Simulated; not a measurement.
A set of 12 reactions (ligand exchange), with CCSD(T)/CBS values in kJ/mol:

```tsv
reaction	ΔE
`Cl[SiH2]O[SiH](Cl)Cl` + `CC(=O)O` → `CC(=O)O[SiH2]Cl` + `O[SiH](Cl)Cl`	27.6
`[CH3][GaH][SiH3]` + CH₃OH → `C[O][GaH][CH3]` + SiH₄	-56.1
`B[SiH](Br)N=C` + `NC(F)S` → `BNC(F)S` + `C=N[SiH2]Br`	-148.5
`[CH3][GaH][SiH3]` + `OCS[SiH3]` → `[SiH3]OCS[SiH3]` + `[CH3][GaH2]`	-62.8
`B[Te][SiH2]N` + `N[Si](O)(F)F` → `N[SiH2]O[Si](N)(F)F` + `B[TeH]`	-67.8
`O=C[NH][GeH3]` + `BNC` → `B[N](C)[GeH3]` + `NC=O`	17.7
`CB[CH2][GaH2]` + `[AsH3]` → `[GaH2][AsH2]` + `CBC`	-41.2
`O/C=N/[CH2][AlH2]` + `C1N[SiH2]1` → `[AlH2][N]1C[SiH2]1` + `C/N=C/O`	-133.3
`[CH3][GaH][SiH3]` + `[NH2][InH][OH]` → `[OH][InH][NH][SiH3]` + `[CH3][GaH2]`	-41.6
`CB[CH2][GaH2]` + `[SH][GeH3]` → `CB[S][GeH3]` + `[CH3][GaH2]`	-59.0
`[BH2][GeH2][Br]` + `OB1CO1` → `BOB1CO1` + `[GeH3][Br]`	-124.0
`C[O][Al]([NH2])[SiH3]` + `O[Si]S` → `[SiH3]O[Si]S` + `C[O][AlH][NH2]`	-91.1
```

Computed with an electronic-structure code on PBE0-D4/def2-TZVP structures; ΔE is electronic, products minus reactants. CBS: MP2 limit from def2 TZ/QZ plus the TZ coupled-cluster correction, frozen cores. This one scheme is used for every species. Double bonds are as drawn, so ΔE can hold a change between cis and trans. Functionals use def2-TZVPP. B3LYP here is the variant with VWN-RPA as its local correlation; programs differ in this. def2 core potentials past Kr. For As, Br, Ga, Ge, In, Te outer-core shells are correlated without core-valence functions, which leaves a few kJ/mol of doubt a bond. Scalar relativity is left out up to krypton. One conformer a species, not always the lowest. Close contacts that the SMILES don't draw, and that count in the energies: Br···B 2.40 Å in `B[SiH](Br)N=C`.

Problem. Give the mean, mean absolute and largest difference (level minus CCSD(T)/CBS, kJ/mol) for: PBE-D4, r2SCAN-D4, PBE0-D4, B3LYP-D4, B2PLYP, PBE, PBE0, HF/def2-TZVPP, MP2/def2-TZVPP, CCSD(T)/def2-TZVPP, HF/def2-QZVPP, MP2/def2-QZVPP, HF/CBS(def2), CCSD/CBS(def2). (Best estimate.)

Solution. Computed: 
| level | mean | mean absolute | largest |
| --- | --- | --- | --- |
| PBE-D4 | 11.3 | 12.8 | 29.2 |
| r2SCAN-D4 | 2.5 | 4.0 | 15.6 |
| PBE0-D4 | 7.6 | 8.9 | 18.1 |
| B3LYP-D4 | -0.7 | 2.8 | -6.2 |
| B2PLYP | -3.2 | 3.5 | -7.0 |
| PBE | 11.5 | 13.9 | 27.9 |
| PBE0 | 7.7 | 9.7 | 18.3 |
| HF/def2-TZVPP | -13.1 | 15.6 | -31.9 |
| MP2/def2-TZVPP | -4.3 | 5.1 | -10.1 |
| CCSD(T)/def2-TZVPP | -1.2 | 1.5 | -4.2 |
| HF/def2-QZVPP | -14.1 | 17.0 | -33.0 |
| MP2/def2-QZVPP | -3.9 | 4.9 | -10.4 |
| HF/CBS(def2) | -14.3 | 17.2 | -33.1 |
| CCSD/CBS(def2) | -1.3 | 2.2 | -5.2 |

The largest T1 diagnostic in the set is 0.016, for `[NH2][InH][OH]` (customary mark 0.02).

CCSD(T)/CBS is a level of theory with its own doubt, and the functionals carry their triple-zeta basis error, so these figures describe this set and don't rank the functionals.

Wall-clock times of runs on species here (4 to 13 atoms): PBE-D4/def2-TZVPP single point (43 runs), 0.35 to 7 s each on 2 to 4 threads, plus one NVIDIA H100 GPU for 2 of the runs; r2SCAN-D4/def2-TZVPP single point (43 runs), 0.55 to 10 s each on 2 to 4 threads, plus one NVIDIA H100 GPU for 2 of the runs; PBE0-D4/def2-TZVP relaxation (43 runs), 1.4 s to 3.1 min each on 2 to 4 threads, plus one NVIDIA H100 GPU for 3 of the runs; CCSD(T)/def2-QZVPP single point (9 runs), 6 s to 9 min each on 2 threads, plus one NVIDIA H100 GPU for 4 of the runs. They ran on various AMD EPYC, Arm Neoverse and Intel Xeon processors (where recorded). Some hosts and some GPUs were shared, so the times are rough. The program was a development build.
